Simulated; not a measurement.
Values are calculated unless marked as measured or tabulated.
Species: the uranium ion U+. Configuration: [Rn] 5f3 7s2. Level of theory: scalar-relativistic Kohn-Sham, PBE, spin-polarised, spherical densities, point nucleus; open shells are filled with parallel spins first (spin-orbit coupling, left out, can overturn this in heavy ions) (a radial shooting solver on a logarithmic mesh with Libxc functionals).

Normalised radial functions P(r) = r R(r), r in bohr:

r	6p up	5f up	7s up
0.0006411	0.0011	0.0000	0.0186
0.0008759	0.0017	0.0000	0.0228
0.001206	0.0029	0.0000	0.0278
0.001661	0.0048	0.0000	0.0334
0.002269	0.0079	0.0000	0.0390
0.003125	0.0131	0.0000	0.0443
0.004304	0.0213	0.0000	0.0479
0.00588	0.0339	0.0000	0.0479
0.008097	0.0532	0.0001	0.0416
0.01106	0.0795	0.0002	0.0267
0.01523	0.1132	0.0005	0.0008
0.02098	0.1470	0.0016	-0.0331
0.02866	0.1639	0.0045	-0.0634
0.03947	0.1371	0.0127	-0.0710
0.05392	0.0434	0.0323	-0.0351
0.07425	-0.1090	0.0765	0.0416
0.1023	-0.2218	0.1599	0.1006
0.1397	-0.1510	0.2800	0.0593
0.1924	0.1236	0.4001	-0.0776
0.2649	0.3177	0.4144	-0.1373
0.3619	0.1051	0.2230	0.0122
0.4984	-0.3532	-0.1785	0.1955
0.6809	-0.4249	-0.6085	0.0982
0.9377	0.1239	-0.8622	-0.2123
1.291	0.7462	-0.8374	-0.2939
1.764	0.8654	-0.6316	0.0246
2.43	0.5473	-0.3750	0.4568
3.346	0.2039	-0.1772	0.6178
4.571	0.0442	-0.0656	0.4547
6.295	0.0043	-0.0160	0.1899
8.6	0.0002	-0.0023	0.0429
11.84	0.0000	-0.0001	0.0040

6p up: eigenvalue -31.113 eV, 4 radial nodes at r = 0.0595, 0.169, 0.390, 0.887 bohr, <r> = 1.80 bohr, 90 % of the charge inside 2.59 bohr. 5f up: eigenvalue -11.341 eV, 1 radial node at r = 0.438 bohr, <r> = 1.44 bohr, 90 % of the charge inside 2.34 bohr. 7s up: eigenvalue -10.045 eV, 6 radial nodes at r = 0.0154, 0.0632, 0.162, 0.356, 0.757, 1.73 bohr, <r> = 3.66 bohr, 90 % of the charge inside 5.25 bohr.

Timing: the calculation behind this took 0.49 s on one thread of Arm Neoverse N1. The host was shared with other jobs, which can slow a run.
